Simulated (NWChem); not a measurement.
System: C₂H₄O₃Si; SMILES O=CC1O[SiH2]O1

Input file for NWChem:

```
start job
memory heap 200 mb stack 900 mb global 1100 mb
geometry units angstroms noautoz
  O      0.002583    -2.754990     0.000000
  C      0.400761    -1.616017     0.000000
  C     -0.525112    -0.402365     0.000000
  O     -0.212204     0.457671    -1.111859
  Si     0.206334     1.662134     0.000000
  O     -0.212204     0.457671     1.111859
  H      1.482046    -1.355865     0.000000
  H     -1.576324    -0.708401     0.000000
  H     -0.661488     2.865097     0.000000
  H      1.633332     2.067086     0.000000
end
basis spherical
  * library def2-svp
end
dft
  xc xpbe96 cpbe96
  iterations 150
  mulliken
end
task dft energy
```

Output (shortened):

```
             Northwest Computational Chemistry Package (NWChem) 7.3.0
             --------------------------------------------------------

 CS  symmetry detected

                             Geometry "geometry" -> ""
                             -------------------------

 Output coordinates in angstroms (scale by  1.889725989 to convert to a.u.)

  No.       Tag          Charge          X              Y              Z
 ---- ---------------- ---------- -------------- -------------- --------------
    1 O                    8.0000     0.02836230     2.74208667     0.00000000
    2 C                    6.0000     0.41854947     1.60035151     0.00000000
    3 C                    6.0000    -0.51580515     0.39321712     0.00000000
    4 O                    8.0000    -0.20893131    -0.46899039    -1.11185900
    5 Si                  14.0000     0.20115646    -1.67635661     0.00000000
    6 O                    8.0000    -0.20893131    -0.46899039     1.11185900
    7 H                    1.0000     1.49798497     1.33262907     0.00000000
    8 H                    1.0000    -1.56484687     0.70661169     0.00000000
    9 H                    1.0000    -0.67507368    -2.87320905     0.00000000
   10 H                    1.0000     1.62528183    -2.09129799     0.00000000

 Effective nuclear repulsion energy (a.u.)     299.1260350272

      Symmetry information
      --------------------

 Group name             Cs
 Group number              2
 Group order               2
 No. of unique centers     9

  pbe96 is a nonlocal functional; adding pw91lda local functional.

                                 NWChem DFT Module
                                 -----------------

 Summary of "ao basis" -> "ao basis" (spherical)
 ------------------------------------------------------------------------------
       Tag                 Description            Shells   Functions and Types
 ---------------- ------------------------------  ------  ---------------------
 O                          def2-svp                 6       14   3s2p1d
 C                          def2-svp                 6       14   3s2p1d
 Si                         def2-svp                 8       18   4s3p1d
 H                          def2-svp                 3        5   2s1p

      Symmetry analysis of basis
      --------------------------

        a'         73
        a"         35

            General Information
            -------------------
          SCF calculation type: DFT
          Wavefunction type:  closed shell.
          No. of atoms     :    10
          No. of electrons :    54
           Alpha electrons :    27
            Beta electrons :    27
          Charge           :     0
          Spin multiplicity:     1
          Use of symmetry is: on ; symmetry adaption is: on
          Maximum number of iterations: 150
          AO basis - number of functions:   108
                     number of shells:    50
          Convergence on energy requested:  1.00D-06
          Convergence on density requested:  1.00D-05
          Convergence on gradient requested:  5.00D-04

              XC Information
              --------------
          PerdewBurkeErnzerhof Exchange Functional  1.000
            Perdew 1991 LDA Correlation Functional  1.000 local
           PerdewBurkeErnz. Correlation Functional  1.000 non-local

             Grid Information
             ----------------
          Grid used for XC integration:  medium
          Radial quadrature: Mura-Knowles
          Angular quadrature: Lebedev.
          Tag              B.-S. Rad. Rad. Pts. Rad. Cut. Ang. Pts.
          ---              ---------- --------- --------- ---------
          O                   0.60       49          13.0       434
          C                   0.70       49          12.0       434
          Si                  1.10       88          10.0       590
          H                   0.35       45          12.0       434
          Grid pruning is: on
          Number of quadrature shells:   464
          Spatial weights used:  Erf1

      Superposition of Atomic Density Guess
      -------------------------------------

 Sum of atomic energies:        -590.05874304

      Non-variational initial energy
      ------------------------------

 Total energy =    -592.643184
 1-e energy   =   -1407.768553
 2-e energy   =     515.999334
 HOMO         =      -0.291052
 LUMO         =      -0.057364

      Symmetry analysis of molecular orbitals - initial
      -------------------------------------------------

  Numbering of irreducible representations:

     1 a'          2 a"

  Orbital symmetries:

     1 a'          2 a'          3 a"          4 a'          5 a'
     6 a'          7 a'          8 a'          9 a'         10 a"
    11 a'         12 a'         13 a"         14 a'         15 a'
    16 a'         17 a'         18 a"         19 a'         20 a'
    21 a"         22 a'         23 a"         24 a"         25 a'
    26 a'         27 a'         28 a"         29 a"         30 a'
    31 a'         32 a'         33 a'         34 a'         35 a'
    36 a"         37 a'

     ---------------------------------------------
      Total Density - Mulliken Population Analysis
     ---------------------------------------------

    Atom       Charge   Shell Charges
 -----------   ------   -------------------------------------------------------
    1 O    8     8.67   1.99  1.13  0.68  3.03  1.82  0.01
    2 C    6     5.29   1.99  0.96  0.21  1.55  0.51  0.08
    3 C    6     5.38   1.99  0.91  0.19  1.58  0.63  0.08
    4 O    8     8.82   1.99  1.11  0.73  3.03  1.95  0.01
    5 Si  14    12.88   2.00  1.99  0.92  0.24  5.93  0.91  0.62  0.26
    6 O    8     8.82   1.99  1.11  0.73  3.03  1.95  0.01
    7 H    1     0.98   0.70  0.26  0.02
    8 H    1     0.96   0.71  0.23  0.02
    9 H    1     1.10   0.70  0.39  0.01
   10 H    1     1.10   0.70  0.39  0.01

[...]
```

Level: PBE/def2-SVP. Coordinates come from a B3LYP/6-31G* (spherical d) optimisation.
